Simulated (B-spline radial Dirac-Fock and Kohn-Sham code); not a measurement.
## Scattering functions of Hs⁸⁰⁺

System: the Hs⁸⁰⁺ ion, [Ar] 3d10 (predicted ground configuration).

Input file task.json (cfg lists n, l and occupation; rrms is the nuclear radius in fm):

```json
{"items": [{
  "Z": 108,
  "q": 80,
  "cfg": [[1, 0, 2], [2, 0, 2], [2, 1, 6], [3, 0, 2], [3, 1, 6], [3, 2, 10]],
  "A": 269,
  "rrms": 5.9666,
  "do": ["scatter"],
  "s": [0.0, 0.05, 0.1, 0.15, 0.2, 0.25, 0.3, 0.35, 0.4, 0.45, 0.5, 0.6, 0.7, 0.8, 0.9, 1.0, 1.1, 1.2, 1.4, 1.6, 1.8, 2.0, 2.5, 3.0, 3.5, 4.0, 5.0, 6.0],
  "pz": [0, 0.1, 0.15, 0.21, 0.31, 0.45, 0.65, 0.95, 1.4, 2.0, 2.9, 4.3, 6.2, 9.1, 13.0, 19.0, 28.0, 41.0, 59.0, 86.0, 130.0],
  "hv_scatter": [1000, 2000, 5000, 8047.8, 10000, 17479.3, 50000, 1000000]
}]}
```

Command: `python xray_run.py task.json out`

Model: relativistic Hartree-Fock (Dirac-Fock) wave functions, averaged over the configuration. Program: a radial B-spline solver. f₀ is the Fourier transform of the spherical electron density, S the Waller-Hartree incoherent function, and s = sin θ/λ.

| s (Å⁻¹) | f₀ | S |
| --- | --- | --- |
| 0 | 28.000 | 0.000 |
| 0.05 | 27.995 | 0.004 |
| 0.1 | 27.979 | 0.018 |
| 0.15 | 27.953 | 0.040 |
| 0.2 | 27.917 | 0.072 |
| 0.25 | 27.870 | 0.112 |
| 0.3 | 27.813 | 0.161 |
| 0.35 | 27.746 | 0.218 |
| 0.4 | 27.669 | 0.285 |
| 0.45 | 27.582 | 0.359 |
| 0.5 | 27.485 | 0.442 |
| 0.6 | 27.263 | 0.632 |
| 0.7 | 27.003 | 0.852 |
| 0.8 | 26.708 | 1.102 |
| 0.9 | 26.378 | 1.378 |
| 1 | 26.016 | 1.680 |
| 1.1 | 25.624 | 2.005 |
| 1.2 | 25.204 | 2.351 |
| 1.4 | 24.290 | 3.094 |
| 1.6 | 23.292 | 3.893 |
| 1.8 | 22.229 | 4.729 |
| 2 | 21.123 | 5.585 |
| 2.5 | 18.288 | 7.726 |
| 3 | 15.556 | 9.750 |
| 3.5 | 13.113 | 11.581 |
| 4 | 11.056 | 13.208 |
| 5 | 8.145 | 15.927 |
| 6 | 6.500 | 18.078 |

f₀ starts at the number of electrons, 28, and has fallen to half at s ≈ 3.32 Å⁻¹. The sum of ⟨r²⟩ over the electrons is 0.2829 bohr².

Values without a named source are computed, but for edge energies of neutral atoms, which are taken from tables.
